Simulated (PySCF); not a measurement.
PySCF was given this input:
```python
from pyscf import gto, scf, dft

mol = gto.M(
    atom='''
Ge    0.19155177   -0.73123688    0.00733415
Cl    1.72623628    0.68969889   -0.23923416
Cl   -1.69118444    0.65659178   -0.00340992
H    -0.17690637   -1.44927625    1.28293613
H    -0.02205491   -1.58996746   -1.24267537
''',
    basis='sto-3g',
    verbose=3,
)

mf = dft.RKS(mol)
mf.xc = 'b3lyp'
mf.kernel()
g = mf.nuc_grad_method()
grad = g.kernel()
```

Task: What does this run give for the HOMO-LUMO gap, dipole moment, nuclear repulsion energy, number of basis functions, total energy?

Result: 
```
Property                           Value
-------------------------  -------------
HOMO-LUMO gap                    7.37 eV
dipole moment                     3.74 D
nuclear repulsion energy     338.6721 Eh
number of basis functions             38
total energy               -2964.6839 Eh
```
